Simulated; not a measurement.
Species: neutral gold. Configuration: [Xe] 4f14 5d10 6s1 (the NIST ground configuration). Method: Dirac Kohn-Sham, OLYP, spin-unpolarised, spherical densities, point nucleus; computed with a radial shooting solver on a logarithmic mesh with Libxc functionals.

Unscreened Slater integrals over Kohn-Sham orbitals (eV). Large and small components are both included.

| integral | value |
|---|---|
| F0(6s1/2,6s1/2) | 8.4906 |
| F0(6s1/2,5d5/2) | 10.231 |
| G2(6s1/2,5d5/2) | 2.5476 |
| F0(6s1/2,5d3/2) | 10.336 |
| G2(6s1/2,5d3/2) | 2.3131 |
| F0(6s1/2,5p3/2) | 10.833 |
| G1(6s1/2,5p3/2) | 0.74772 |
| F0(5d5/2,5d5/2) | 15.155 |
| F2(5d5/2,5d5/2) | 7.6231 |
| F4(5d5/2,5d5/2) | 4.9757 |
| F0(5d5/2,5d3/2) | 15.531 |
| F2(5d5/2,5d3/2) | 7.8288 |
| G2(5d5/2,5d3/2) | 7.8164 |
| G4(5d5/2,5d3/2) | 5.1118 |
| F0(5d5/2,5p3/2) | 17.749 |
| F2(5d5/2,5p3/2) | 8.5371 |
| G1(5d5/2,5p3/2) | 10.225 |
| G3(5d5/2,5p3/2) | 6.2868 |
| F0(5d3/2,5d3/2) | 15.935 |
| F2(5d3/2,5d3/2) | 8.0688 |
| F0(5d3/2,5p3/2) | 18.343 |
| F2(5d3/2,5p3/2) | 9.0184 |
| G1(5d3/2,5p3/2) | 11.019 |
| G3(5d3/2,5p3/2) | 6.7804 |
| F0(5p3/2,5p3/2) | 22.209 |
| F2(5p3/2,5p3/2) | 11.937 |

The run behind this took 0.21 s of wall time on one thread (processor not recorded).
